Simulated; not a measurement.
Task: Charge is removed step by step from the 5p down level of Ba3+, starting from [Kr] 4d10 5s2 5p(up 3, down 2). Method: scalar-relativistic Kohn-Sham, PBE, spin-polarised, spherical densities, finite nucleus; Fermi nuclear charge, rms radius 4.8378 fm; computed with a radial shooting solver on a logarithmic mesh with Libxc functionals. At the starting occupation the eigenvalue is -41.690 eV. Estimate the energy to remove one whole electron from this level, the eigenvalue at the end, and how far E(n) bends from a straight line.

Result: Delta-SCF 47.235 eV; final eigenvalue -52.864 eV; the deviation from the straight line is -1.397 eV at 0.5 electron removed, the largest on the grid computed. Slater's transition state (half an electron removed) gives 47.237 eV. Integrating minus the eigenvalue over the occupation (Janak's theorem) gives 47.251 eV. In this scalar-relativistic scheme the density is built from large components alone, so the theorem holds only approximately. The mean slope of the eigenvalue, de/dn, is 11.2 eV per electron. Ionisation energy of Ba3+ in the NIST Atomic Spectra Database: 47.0 eV (semi-empirical).

Timing: 5 timed runs behind this took 0.18 to 0.19 s of wall time each (median 0.18 s), on one thread (processor not recorded).
